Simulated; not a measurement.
Consider the ligand exchange at the Si–C bond: `BC(F)C[SiH3]` + `C=C(S)Cl` → `C=C(Cl)S[SiH3]` + `BC(C)F`.

Calculated with an electronic-structure code (gas phase, PBE0-D4/def2-TZVP geometries, no zero-point term in ΔE). CCSD(T)/CBS is the MP2 limit (def2-TZVPP, def2-QZVPP) plus CCSD(T) − MP2 in def2-TZVPP, frozen cores. DFT in def2-TZVPP. Each species was taken in one conformer, which may not be the lowest.

`BC(F)C[SiH3]`:

Z-matrix (Å, degrees):
```
C
F 1 1.396
C 1 1.543 2 109.6
B 1 1.542 2 115.2 3 107.1
H 1 1.092 2 107.1 3 -118.7
Si 3 1.891 1 111.7 2 -35.0
H 3 1.092 1 109.8 2 -155.9
H 3 1.102 1 112.2 2 85.1
H 4 1.194 1 119.4 2 -21.4
H 4 1.195 1 118.8 2 166.5
H 6 1.481 3 111.7 1 72.0
H 6 1.485 3 109.4 1 -50.5
H 6 1.488 3 107.6 1 -168.8
```

`C=C(S)Cl`:

Z-matrix (Å, degrees):
```
C
C 1 1.326
H 1 1.082 2 120.0
H 1 1.082 2 121.1 3 -179.5
S 2 1.752 1 122.4 3 7.3
Cl 2 1.730 1 121.0 3 -177.2
H 5 1.343 2 96.4 1 -144.9
```

`C=C(Cl)S[SiH3]`:

Cartesian coordinates in Å:
```
C 0.120 -1.924 -1.140
C -0.233 -0.693 -0.799
Cl -1.906 -0.285 -0.594
S 0.937 0.606 -0.620
Si 0.219 1.609 1.139
H -0.623 -2.687 -1.331
H 1.168 -2.177 -1.240
H 1.354 2.497 1.490
H -0.044 0.633 2.223
H -0.991 2.421 0.872
```

`BC(C)F`:

Z-matrix (Å, degrees):
```
C
C 1 1.521
F 1 1.398 2 108.5
B 1 1.555 2 113.8 3 126.9
H 1 1.104 2 108.0 3 -114.8
H 2 1.092 1 110.4 3 173.7
H 2 1.091 1 109.9 3 53.7
H 2 1.092 1 111.1 3 -66.0
H 4 1.193 1 121.7 2 -122.9
H 4 1.196 1 117.8 2 57.8
```

```csv
level,ΔE (kJ/mol)
PBE-D4,-60.6
ωB97X-V,-62.1
B2PLYP,-62.7
r2SCAN,-60.9
HF/def2-QZVPP,-71.1
MP2/def2-QZVPP,-64.4
HF/CBS(def2),-71.1
MP2/CBS(def2),-66.0
```

(1) What does CCSD(T)/CBS give? (Best estimate.)

Largest T1 diagnostic among the species: 0.012.

Answers

(1) The program gave: -62.6 kJ/mol. The listed levels differ from it by 2.0, 0.5, -0.1, 1.7, -8.5, -1.8, -8.5, -3.4 kJ/mol.

In def2-TZVPP, CCSD(T) changes the Hartree–Fock value by +12.1 kJ/mol (the triples alone add +0.8 kJ/mol) and MP2 changes it by +8.8 kJ/mol.

CCSD(T)/CBS has its own doubt, a few kJ/mol and more with outer-core shells, so smaller differences from it don't rank the levels.

Wall times of runs on species here (7 to 13 atoms): PBE-D4/def2-TZVPP single point (4 runs), 2 to 4.8 s each; PBE0-D4/def2-TZVPP single point (4 runs), 2.1 to 6.5 s each; wB97X-V/def2-TZVPP single point (4 runs), 6.5 to 14 s each; PBE0-D4/def2-TZVP relaxation (4 runs), 18 to 96 s each; CCSD(T)/def2-TZVPP single point (4 runs), 38 s to 6.1 min each; PBE0-D4/def2-TZVP vibrational analysis (3 runs), 75 s to 5.4 min each. They ran on 2 to 4 threads of Arm Neoverse V1 or Arm Neoverse V2 (where recorded). Some hosts were shared, so the times are rough. The program was a development build.
